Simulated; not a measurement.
Results of a calculation; reference values are marked as such.
Tl38+, 43 electrons, occupied as [Ar] 3d10 4s1 4p6 4d7 5p1 (not the ground configuration).

Code: a radial shooting solver on a logarithmic mesh with Libxc functionals. Model: scalar-relativistic Kohn-Sham, LDA (Slater exchange, Perdew-Wang correlation), spin-polarised, spherical densities, finite nucleus; open shells are filled with parallel spins first (spin-orbit coupling, left out, can overturn this in heavy ions); Fermi nuclear charge, rms radius 5.4759 fm.

Energy parts (eV):
total: -526078.25
kinetic: 594877.03
electron-nucleus: -1237593.88
Hartree: 124773.27
exchange-correlation: -8134.67

Orbitals (lengths in bohr, moments of r in powers of bohr; r(max) is where P^2 peaks):
orbital,occ.,eigenvalue (eV),r(max),<r>,<r^4>
1s up,1,-87176.05,0.01004,0.01633,3.767e-07
1s down,1,-87173.98,0.01004,0.01633,3.767e-07
2s up,1,-16894.98,0.05819,0.06880,0.00005460
2s down,1,-16890.33,0.05819,0.06880,0.00005459
2p up,3,-14774.69,0.04834,0.06236,0.00004489
2p down,3,-14770.49,0.04834,0.06236,0.00004488
3s up,1,-5273.382,0.1636,0.1765,0.001897
3s down,1,-5269.567,0.1636,0.1764,0.001892
3p up,3,-4661.151,0.1632,0.1777,0.002076
3p down,3,-4657.131,0.1632,0.1776,0.002069
3d up,5,-4034.368,0.1327,0.1606,0.001563
3d down,5,-4029.778,0.1328,0.1606,0.001558
4s up,1,-2277.603,0.3534,0.3626,0.03047
4s down,0,-2266.144,0.3534,0.3627,0.03052
4p up,3,-2055.996,0.3671,0.3767,0.03644
4p down,3,-2044.698,0.3670,0.3769,0.03652
4d up,5,-1811.286,0.3625,0.3771,0.03878
4d down,2,-1800.022,0.3624,0.3773,0.03887
5p up,1,-1154.792,0.6809,0.6657,0.3316
5p down,0,-1146.011,0.6814,0.6667,0.3342

The highest occupied level is 5p up at -1154.8 eV. The configuration is held as typed, so some empty levels lie below it. Summed over all electrons, <r^2> = 3.379 bohr^2, which gives a Langevin (diamagnetic) susceptibility term of -2.68 x 10^-6 cm^3/mol. The density falls to 0.001 e/bohr^3 at r = 1.32 bohr. The spin density at the nucleus is 11465 e/bohr^3 (1s 20, 2s -19, 3s -13, 4s 11477). Spin moment in Bohr magnetons: 5.

Run time: the run behind this needed 0.26 s of wall time on one thread (processor not recorded).
